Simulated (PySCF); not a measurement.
NMR data sheet: 2-fluorophenol

* Formula: C6H5FO
* SMILES: Oc1ccccc1F
* Point group of the computed structure: Cs
* Degrees of unsaturation: 4
* Carbon signals: 6
* Proton signals: 5

Structure with atom numbers: `[OH:1][c:2]1[cH:3][cH:4][cH:5][cH:6][c:7]1[F:8]`; H(Xn) means a hydrogen on atom n.

PySCF calculation with NMR shieldings at B97-2/pcSseg-2/GIAO and geometry: PBE0-D3(BJ)/def2-TZVP; non-relativistic Hamiltonian, one conformer, no solvent model.

δ = σ(ref) − σ, references computed at the same level: ¹H and ¹³C against TMS; ¹⁹F vs CFCl3; H2O for ¹⁷O.

| carbon | δC, type | δH (multiplicity) | HMBC from (2–3 bonds) | span of the C tensor (ppm) |
| --- | --- | --- | --- | --- |
| C2 | 153.1, C | – | H(C4), H(C6), H(C3) | 154 |
| C3 | 122.6, CH | 7.24 (m) | H(C4), H(C5) | 187 |
| C4 | 131.4, CH | 7.27 (m) | H(C6), H(C3), H(C5) | 229 |
| C5 | 125.4, CH | 7.02 (m) | H(C4), H(C6), H(C3) | 215 |
| C6 | 121.0, CH | 7.27 (m) | H(C4), H(C5) | 188 |
| C7 | 159.9, C | – | H(C6), H(C3), H(C5) | 119 |

Other nuclei:
| atoms | nucleus | environment | δ (ppm) | σ (ppm) |
| --- | --- | --- | --- | --- |
| H(O1) | ¹H | hydrogen on a phenol-type oxygen | 5.06 | 26.58 |
| F8 | ¹⁹F | aryl fluorine | -155.6 | 331.6 |
| O1 | ¹⁷O | phenol-type oxygen | 92.2 | 235.5 |

Carbon types of the structure: 2 × C, 4 × CH, leaving 1 H on heteroatoms. δC 159.9: aromatic carbon bearing fluorine; σ withdrawal by the attached heteroatom moves it downfield of the ring CH carbons. δC 153.1: aromatic carbon bearing oxygen; σ withdrawal by the attached heteroatom moves it downfield of the ring CH carbons. δC 131.4, 125.4, 122.6, 121.0: aromatic CH. δH 7.27, 7.27, 7.24, 7.02: hydrogen on an aromatic CH. δH 5.06: hydrogen on a phenol-type oxygen; exchangeable, gas-phase position.

OH and NH positions are those of a molecule without intermolecular hydrogen bonds; in solution they move with solvent, concentration and temperature, and exchange usually removes their couplings. Splittings by ¹⁹F in the carbon and heteronuclear signals aren't shown, as no couplings were computed. Shifts are as computed. Against solution values, carbons near 30 ppm lie about +3 ppm off and those near 130 ppm about +7 ppm. Of 1211 compounds with measured shifts, 218 miss one by over three times the rms of a fit or turn the order of signals round; such compounds aren't used in these exercises. Unscaled 19F shifts against computed CFCl3 carry errors that often reach 10 to 50 ppm. Experimental scales use liquid or dissolved standards, which lie at an offset from isolated H2O (liquid H2O: subtract about 36 ppm). No couplings were computed; multiplicities are counted from neighbouring protons, with m where these are inequivalent, close in shift, in a saturated or five-membered ring or joined by F or P, and br s for small geminal =CH2 splittings.

Cost: the B97-2/pcSseg-2 NMR shielding run behind this (13 atoms in its input) took 61 s on one thread of Arm Neoverse V1, with a peak memory of 1.6 GiB. The host was shared with other jobs, which can slow a run.
